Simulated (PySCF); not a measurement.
## What settings do to a single point of [Lu(MeCOO)]2+

The sound run of [Lu(MeCOO)]2+ (singlet in the valence; each metal's 4f electrons, 14 of them, lie in its core potential, out of spins and levels) uses PySCF 2.14.0, RKS r2SCAN, Lu lcecp-1-SVP with ECP60, O def2-SVP, C def2-SVP, H def2-SVP; non-relativistic Hamiltonian with scalar-relativistic core potentials where named; density fitting; no spin-orbit coupling, grid (50, 194), threshold 1e-8 Eh and 55 cycles, at the relaxed geometry:

```xyz
8

Lu    0.0209    0.0000   -0.4103
O     1.0837    0.0000    1.3384
O    -1.0976    0.0000    1.3099
C    -0.0192    0.0000    2.0542
C    -0.0310    0.0000    3.5045
H    -1.0525    0.0000    3.9033
H     0.5478   -0.8744    3.8638
H     0.5478    0.8744    3.8638
```

There Lu1 has a Mulliken charge of 1.80 e and the dipole about the centre of mass is 0.90 D. Each run below changes one thing and starts from free metal ions and neutral atoms unless it says otherwise; with 55 cycles, smearing, a level shift and second-order steps follow where DIIS fails, and their cycles count. Energy shifts count from the sound run. On f atoms grids over 110 angular points are at least (60, 302).

| change | outcome | cycles | energy shift (eV) | largest force component (eV/Å) | charge on Lu1 (e) | dipole about the centre of mass (D) |
| --- | --- | --- | --- | --- | --- | --- |
| threshold 0.0001 | converged | 9 | 0.0000 | 0.01 | 1.80 | 0.90 |

(1) One further run converged with energy shift (eV) -4.58, largest force component (eV/Å) 3.56, charge on Lu1 (e) 1.64, dipole about the centre of mass (D) 0.10. Which change was it?
A. grid (10, 14)
B. cycle limit 3
C. start from a density of up to 30 smeared cycles (not counted)

(2) And the other changes listed?

Unsound on purpose, so not properties of the compound: grid (10, 14).

Forces carry noise of the integration grid, about 0.01 to 0.03 eV/Å.

No frequency check is given that shows the relaxed geometry to be a minimum. An lcecp potential fixes the number of 4f electrons, so in runs with it no electron can move into or out of that shell.

Answers

(1) A.

(2) 
| change | outcome | cycles | energy shift (eV) | largest force component (eV/Å) | charge on Lu1 (e) | dipole about the centre of mass (D) |
| --- | --- | --- | --- | --- | --- | --- |
| start from a density of up to 30 smeared cycles (not counted) | converged | 9 | 0.0000 | 0.01 | 1.80 | 0.90 |
| cycle limit 3 | not converged | 3 | – | – | – | – |

Run times: 6 timed runs behind this (inputs of 8 atoms; 1 unconverged or failed) lasted 1.4 to 38 s of wall time each (median 5.6 s), on 2 threads of Arm Neoverse V2. The hosts were shared with other jobs, which can slow a run.
